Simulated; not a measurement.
Relaxation of C3H10Ga2 (intended: SMILES C[C@H]([GaH2])[CH2][GaH2]; all coordinates scaled by 1.40). Method: PBE0/def2-TZVP, restricted.

Input:
```yaml
crystal:
  periodic: [false, false, false]
  atoms:
    - { symbol: C, position_ang: [-0.6959, 1.9679, 0.3038] }
    - { symbol: C, position_ang: [-1.1029, 0.0787, -0.5703] }
    - { symbol: Ga, position_ang: [-1.6279, -1.8592, 1.2599] }
    - { symbol: C, position_ang: [0.6463, -0.421, -1.7137] }
    - { symbol: Ga, position_ang: [2.736, -0.4974, 0.115] }
    - { symbol: H, position_ang: [-1.5831, 3.0255, -0.4641] }
    - { symbol: H, position_ang: [-1.204, 2.0606, 1.7726] }
    - { symbol: H, position_ang: [0.7792, 2.4042, 0.1526] }
    - { symbol: H, position_ang: [-2.266, 0.1468, -1.5983] }
    - { symbol: H, position_ang: [-3.8263, -2.6495, 1.4237] }
    - { symbol: H, position_ang: [-0.8132, -1.6387, 3.2525] }
    - { symbol: H, position_ang: [0.4946, -1.7929, -2.4253] }
    - { symbol: H, position_ang: [0.9781, 0.6986, -2.7389] }
    - { symbol: H, position_ang: [2.9977, -2.2949, 1.3301] }
    - { symbol: H, position_ang: [4.4873, 0.7713, -0.0997] }
basis:
  gaussian: { orbitals: def2-TZVP }
hamiltonian:
  xc: pbe0
magnetization:
  spin_polarized: false
relax:
  f_tol: 0.004
  max_steps: 150
  escape_saddle: false
```

Output:

```
[...]
these checks for a lower state are left out or cut short: starts, cluster_reference, orbital_swaps, neighbouring_geometries, increment
integrals: 0.27 GiB planned
1806 factors; their error is unknown
mean field: 2.30 GiB planned
mean field evaluation 448: about -108012.4623 eV, gradient 5.4e0 eV
mean field -108012.84876141 eV, -3969.3989782432 hartree, gradient 1.3e-5 eV, S^2 0.000000; 0 other end points of the search recorded, 0 dependent functions left out
the calculation of the forces begins
reference -108012.84880154 eV, -3969.3989797182 hartree; 45, 45 occupied and 204, 204 virtual orbitals, 1806 factors
relax step  62: F+E_penalty+E_count = -108012.84876141 eV  Δ(F+E_penalty+E_count) = +4.717e-2 eV  max|allowed force component| = 6.084e-1 eV/Å  Δτ_max = 0.0988 Å  (31 SCF iters, rejected (line search))
these checks for a lower state are left out or cut short: starts, cluster_reference, orbital_swaps, neighbouring_geometries, increment
integrals: 0.27 GiB planned
1806 factors; their error is unknown
mean field: 2.30 GiB planned
mean field -108012.89651528 eV, -3969.4007331658 hartree, gradient 1.2e-5 eV, S^2 0.000000; 0 other end points of the search recorded, 0 dependent functions left out
the calculation of the forces begins
reference -108012.89655523 eV, -3969.4007346338 hartree; 45, 45 occupied and 204, 204 virtual orbitals, 1806 factors
relax step  63: F+E_penalty+E_count = -108012.89651528 eV  Δ(F+E_penalty+E_count) = -5.813e-4 eV  max|allowed force component| = 8.165e-3 eV/Å  Δτ_max = 0.0268 Å  (32 SCF iters, accepted)
these checks for a lower state are left out or cut short: starts, cluster_reference, orbital_swaps, neighbouring_geometries, increment
integrals: 0.27 GiB planned
1806 factors; their error is unknown
mean field: 2.30 GiB planned
mean field -108012.89715074 eV, -3969.4007565186 hartree, gradient 1.2e-5 eV, S^2 0.000000; 0 other end points of the search recorded, 0 dependent functions left out
the calculation of the forces begins
reference -108012.89719075 eV, -3969.4007579886 hartree; 45, 45 occupied and 204, 204 virtual orbitals, 1806 factors
relax step  64: F+E_penalty+E_count = -108012.89715074 eV  Δ(F+E_penalty+E_count) = -6.355e-4 eV  max|allowed force component| = 2.420e-2 eV/Å  Δτ_max = 0.0689 Å  (31 SCF iters, accepted)
these checks for a lower state are left out or cut short: starts, cluster_reference, orbital_swaps, neighbouring_geometries, increment
integrals: 0.27 GiB planned
1806 factors; their error is unknown
mean field: 2.30 GiB planned
mean field -108012.89712024 eV, -3969.4007553976 hartree, gradient 1.2e-5 eV, S^2 0.000000; 0 other end points of the search recorded, 0 dependent functions left out
the calculation of the forces begins
reference -108012.89716027 eV, -3969.4007568687 hartree; 45, 45 occupied and 204, 204 virtual orbitals, 1806 factors
relax step  65: F+E_penalty+E_count = -108012.89712024 eV  Δ(F+E_penalty+E_count) = +3.050e-5 eV  max|allowed force component| = 3.462e-2 eV/Å  Δτ_max = 0.0325 Å  (31 SCF iters, rejected (line search))
these checks for a lower state are left out or cut short: starts, cluster_reference, orbital_swaps, neighbouring_geometries, increment
integrals: 0.27 GiB planned
1806 factors; their error is unknown
mean field: 2.30 GiB planned
mean field evaluation 480: about -108012.8973 eV, gradient 5.8e-3 eV
mean field -108012.89728896 eV, -3969.4007615980 hartree, gradient 1.2e-5 eV, S^2 0.000000; 0 other end points of the search recorded, 0 dependent functions left out
the calculation of the forces begins
reference -108012.89732897 eV, -3969.4007630681 hartree; 45, 45 occupied and 204, 204 virtual orbitals, 1806 factors
relax step  66: F+E_penalty+E_count = -108012.89728896 eV  Δ(F+E_penalty+E_count) = -1.382e-4 eV  max|allowed force component| = 1.135e-2 eV/Å  Δτ_max = 0.0161 Å  (32 SCF iters, accepted)
these checks for a lower state are left out or cut short: starts, cluster_reference, orbital_swaps, neighbouring_geometries, increment
integrals: 0.27 GiB planned
1806 factors; their error is unknown
mean field: 2.30 GiB planned
mean field -108012.89726703 eV, -3969.4007607919 hartree, gradient 1.2e-5 eV, S^2 0.000000; 0 other end points of the search recorded, 0 dependent functions left out
the calculation of the forces begins
reference -108012.89730705 eV, -3969.4007622627 hartree; 45, 45 occupied and 204, 204 virtual orbitals, 1806 factors
relax step  67: F+E_penalty+E_count = -108012.89726703 eV  Δ(F+E_penalty+E_count) = +2.193e-5 eV  max|allowed force component| = 1.310e-2 eV/Å  Δτ_max = 0.0160 Å  (32 SCF iters, rejected (line search))
these checks for a lower state are left out or cut short: starts, cluster_reference, orbital_swaps, neighbouring_geometries, increment
integrals: 0.27 GiB planned
1806 factors; their error is unknown
mean field: 2.30 GiB planned
mean field -108012.89732288 eV, -3969.4007628444 hartree, gradient 1.2e-5 eV, S^2 0.000000; 0 other end points of the search recorded, 0 dependent functions left out
the calculation of the forces begins
reference -108012.89736289 eV, -3969.4007643147 hartree; 45, 45 occupied and 204, 204 virtual orbitals, 1806 factors
relax step  68: F+E_penalty+E_count = -108012.89732288 eV  Δ(F+E_penalty+E_count) = -3.392e-5 eV  max|allowed force component| = 5.193e-3 eV/Å  Δτ_max = 0.0079 Å  (32 SCF iters, accepted)
these checks for a lower state are left out or cut short: starts, cluster_reference, orbital_swaps, neighbouring_geometries, increment
integrals: 0.27 GiB planned
1806 factors; their error is unknown
mean field: 2.30 GiB planned
mean field -108012.89732752 eV, -3969.4007630149 hartree, gradient 1.2e-5 eV, S^2 0.000000; 0 other end points of the search recorded, 0 dependent functions left out
the calculation of the forces begins
reference -108012.89736753 eV, -3969.4007644854 hartree; 45, 45 occupied and 204, 204 virtual orbitals, 1806 factors
relax step  69: F+E_penalty+E_count = -108012.89732752 eV  Δ(F+E_penalty+E_count) = -4.640e-6 eV  max|allowed force component| = 4.255e-3 eV/Å  Δτ_max = 0.0077 Å  (32 SCF iters, accepted)
these checks for a lower state are left out or cut short: starts, cluster_reference, orbital_swaps, neighbouring_geometries, increment
integrals: 0.27 GiB planned
1806 factors; their error is unknown
mean field: 2.30 GiB planned
mean field -108012.89732947 eV, -3969.4007630867 hartree, gradient 1.2e-5 eV, S^2 0.000000; 0 other end points of the search recorded, 0 dependent functions left out
the calculation of the forces begins
reference -108012.89736949 eV, -3969.4007645572 hartree; 45, 45 occupied and 204, 204 virtual orbitals, 1806 factors
relax step  70: F+E_penalty+E_count = -108012.89732947 eV  Δ(F+E_penalty+E_count) = -1.955e-6 eV  max|allowed force component| = 2.862e-3 eV/Å  Δτ_max = 0.0009 Å  (32 SCF iters, accepted)
integrals: 0.27 GiB planned
1806 factors; their error is unknown
mean field: 2.30 GiB planned
mean field evaluation 512: about -108012.5401 eV, gradient 2.2e-4 eV
mean field -108012.89732947 eV, -3969.4007630867 hartree, gradient 1.2e-5 eV, S^2 0.000000; 1 other end points of the search recorded, 0 dependent functions left out
the calculation of the forces begins
reference -108012.89736949 eV, -3969.4007645572 hartree; 45, 45 occupied and 204, 204 virtual orbitals, 1806 factors
Total energy: -108012.89736949 eV, -3969.4007645572 hartree
Atom 0 at    -0.989757     1.743758     0.027368 Å, force     0.000257    -0.002862    -0.000280 eV/Å
Atom 1 at    -0.717118     0.268666    -0.229353 Å, force    -0.000513     0.002792    -0.000243 eV/Å
Atom 2 at    -0.316960    -0.867118     1.375653 Å, force     0.000465    -0.001145     0.000118 eV/Å
Atom 3 at     0.488467     0.015255    -1.156821 Å, force     0.000863    -0.000186    -0.000153 eV/Å
Atom 4 at     1.512180    -1.452754    -0.286679 Å, force    -0.001167     0.000294     0.000146 eV/Å
Atom 5 at    -1.172155     2.281100    -0.910585 Å, force    -0.000068     0.000246    -0.000264 eV/Å
Atom 6 at    -1.863119     1.894421     0.668093 Å, force    -0.000088     0.000375     0.000047 eV/Å
Atom 7 at    -0.138333     2.229419     0.514243 Å, force     0.000244     0.000378     0.000143 eV/Å
Atom 8 at    -1.606894    -0.182723    -0.681980 Å, force     0.000170    -0.000105     0.000114 eV/Å
Atom 9 at     0.100126    -2.301614     0.387647 Å, force     0.000463     0.000048     0.000153 eV/Å
Atom 10 at    -0.815989    -1.261429     2.800397 Å, force     0.000212     0.000190    -0.000220 eV/Å
Atom 11 at     0.193246    -0.205703    -2.185505 Å, force     0.000225     0.000239     0.001014 eV/Å
Atom 12 at     1.134074     0.898402    -1.192609 Å, force    -0.000501    -0.000321    -0.000284 eV/Å
Atom 13 at     1.453248    -0.661117     1.319435 Å, force    -0.000566     0.000016    -0.000311 eV/Å
Atom 14 at     2.738885    -2.398564    -0.449402 Å, force     0.000004     0.000042     0.000018 eV/Å
Dipole moment:    -0.079756     0.109509    -0.123529 e Å
```

Vibrations at the relaxed geometry, end of the output:

```
Atom 8 at    -1.606894    -0.182723    -0.681980 Å, force     0.000156    -0.000044     0.000065 eV/Å
Atom 9 at     0.100126    -2.301614     0.387647 Å, force     0.000453     0.000209     0.000019 eV/Å
Atom 10 at    -0.815989    -1.261429     2.800397 Å, force     0.000229     0.000154    -0.000228 eV/Å
Atom 11 at     0.193246    -0.205703    -2.185505 Å, force     0.000081     0.000354     0.000998 eV/Å
Atom 12 at     1.134074     0.898402    -1.192609 Å, force    -0.000447    -0.000347    -0.000126 eV/Å
Atom 13 at     1.453248    -0.661117     1.319435 Å, force    -0.000502    -0.000146    -0.000237 eV/Å
Atom 14 at     2.738885    -2.398564    -0.449402 Å, force    -0.000054    -0.000013     0.000036 eV/Å
Dipole moment:    -0.079756     0.109511    -0.123527 e Å
Vibrations: 57.48 209.81 249.61 255.21 285.75 366.13 391.77 474.30 487.04 525.75 560.24 603.86 631.11 704.54 839.49 895.15 960.97 1023.40 1077.87 1099.41 1149.04 1161.79 1202.18 1225.30 1308.53 1318.98 1401.07 1437.30 1481.77 1484.51 1493.75 1983.45 1995.71 3020.72 3042.92 3054.11 3083.88 3103.10 3109.79 cm⁻¹, zero-point energy 3.022537 eV
```

Outcome: it rearranges (formed Ga3–Ga5, Ga3–H14, Ga5–H10); minimum. On the way the run lingered on a plateau 10.0 kcal/mol above its end. Bonds are judged by distance (1.2 times the sum of covalent radii, 1.32 for bridging hydrogen, 1.5 where pieces are held stiffly; atoms across a flat four-ring of two O, N, S or halogen bridges, and doubly bridged s-block atoms, are not joined). Atom labels in these lines count from 1, the log counts from 0.
